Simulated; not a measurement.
The cluster Ge2C4. Charge 0, multiplicity 1. Geometry r2SCAN-D4/def2-SVP, basis def2-TZVP.

```csv
atom,x (Å),y (Å),z (Å)
Ge1,1.113,-0.545,-1.411
Ge2,-1.111,0.546,1.414
C3,0.111,1.527,0.212
C4,-0.226,-1.168,0.990
C5,-0.112,-1.529,-0.213
C6,0.225,1.170,-0.993
```

```tsv
run	HOMO (eV)	LUMO (eV)
A	-7.64	-3.10
B	-7.45	-3.10
C	-6.58	-3.64
D	-6.65	-3.79
E	-6.37	-3.81
F	-7.28	-3.29
```

B3LYP takes the VWN-RPA correlation. The structure comes from a short search, and lower isomers may exist.

The runs used B3LYP, B97M-V, PBE, PBE0, r2SCAN, r2SCAN0. Estimate which is which.

A r2SCAN0 (25 % exact exchange); B PBE0 (25 % exact exchange); C B97M-V (0 % exact exchange); D r2SCAN (0 % exact exchange); E PBE (0 % exact exchange); F B3LYP (20 % exact exchange). Exact exchange lowers occupied and raises empty levels; among semilocal functionals meta-GGAs tend to open the gap a little, and such runs are hard to tell apart. The gap grows from 2.56 eV (PBE) to 4.54 eV (r2SCAN0). The restricted singlet is unstable towards broken spin symmetry in Hartree–Fock (as tested in another run); at r2SCAN0-D4/def2-TZVP, PBE0-D4/def2-TZVP, B97M-V/def2-TZVP, r2SCAN-D4/def2-TZVP and others this wasn't settled.

Run times: 6 timed runs behind this (inputs of 6 atoms) took 2.7 to 11 s of wall time each (median 6.3 s), on 4 threads of Arm Neoverse V2. Among them: PBE0-D4/def2-TZVP single point, 6 s; B97M-V/def2-TZVP single point, 11 s. Each time covers all that its run computed. The hosts were shared with other jobs. The program was a development build.
